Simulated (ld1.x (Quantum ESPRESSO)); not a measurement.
Which change was made? (Ac, ultrasoft)

ld1.x (Quantum ESPRESSO) 7.5 input, shortened:

```
&input
   title='Ac', zed=89., rel=0, dft='REVPBE', iswitch=3,
   config='[Rn] 5f0 6d1.5 7s1.5 7p0'
 /
 &inputp
   pseudotype=3, tm=.true., lloc=-1, rcloc=2.25,
   nlcc=.true., rcore=1.30
 /
8
6S  1  0   2.00   0.00  2.30  2.70  0.0
7S  2  0   1.50   0.00  2.30  2.70  0.0
6P  2  1   6.00   0.00  2.65  3.00  0.0
7P  3  1   0.00   0.00  2.65  3.00  0.0
6D  3  2   1.50   0.00  3.30  4.25  0.0
6D  3  2   0.00   0.10  3.30  4.25  0.0
5F  4  3   0.00   0.00  1.65  1.95  0.0
5F  4  3   0.00   0.95  1.65  1.95  0.0
 &test
   configts(1)='5f0 6s2 6p6 6d1.5 7s1.5 7p0'
 /
```

Cutoffs, loose and tight: the cutoffs (Ry, on a coarse ladder) from which the occupation-weighted sum of valence levels, in a spherical-Bessel basis at the reference potential, stays within 10 and 1 mRy of its value at 400 Ry. They do not see the model core or the augmentation charge, which bear on the density cutoff. Test errors are all-electron minus pseudo excitation energies from the reference, over the configurations 5f0 6s2 6p6 6d1 7s2 7p0; 5f0 6s2 6p6 6d1 7s1 7p0; 5f0 6s2 6p6 6d1 7s0 7p0; 5f0 6s1 6p6 6d1 7s2 7p0; 5f0 6s2 6p6 6d2 7s0 7p0; 5f0 6s2 6p6 6d1 7s0 7p2; 5f0 6s2 6p6 6d0 7s2 7p1; variants that change the core or the reference have their own tests. The largest error is taken over the tests solved by every variant that gives reliable tests at all, those not shown here included: 5f0 6s2 6p6 6d1 7s0 7p0; 5f0 6s2 6p6 6d1 7s1 7p0; 5f0 6s2 6p6 6d1 7s2 7p0.

The base gives: outcome: generated, misses its reference levels by 0.68 eV; bound ghosts: not determined; largest test error (meV): +1053.

Q: After one change the result is: outcome: generated, misses its reference levels by 0.72 eV; bound ghosts: not determined; largest test error (meV): +1300. Which change was it?
A. waves 6s (bound): rcut 1.62, rcutus 1.72 bohr; 7s (bound): rcut 1.62, rcutus 1.72 bohr
B. waves 6s (bound): rcut 2.24, rcutus 2.38 bohr; 7s (bound): rcut 2.24, rcutus 2.38 bohr
C. waves 6s (bound): rcut 1.90, rcutus 2.02 bohr; 7s (bound): rcut 1.90, rcutus 2.02 bohr

A: B. The others give: waves 6s (bound): rcut 1.62, rcutus 1.72 bohr; 7s (bound): rcut 1.62, rcutus 1.72 bohr → outcome: generated, overlap not positive; bound ghosts: not determined (overlap not positive); largest test error (meV): +6.0 | waves 6s (bound): rcut 1.90, rcutus 2.02 bohr; 7s (bound): rcut 1.90, rcutus 2.02 bohr → outcome: generated; bound ghosts: not determined; largest test error (meV): +27. A file whose overlap is not positive is unfit for use, and its test errors describe a broken file.

Timing: 4 timed runs behind this took 2.1 to 2.3 s of wall time each, on one thread (processor not recorded).
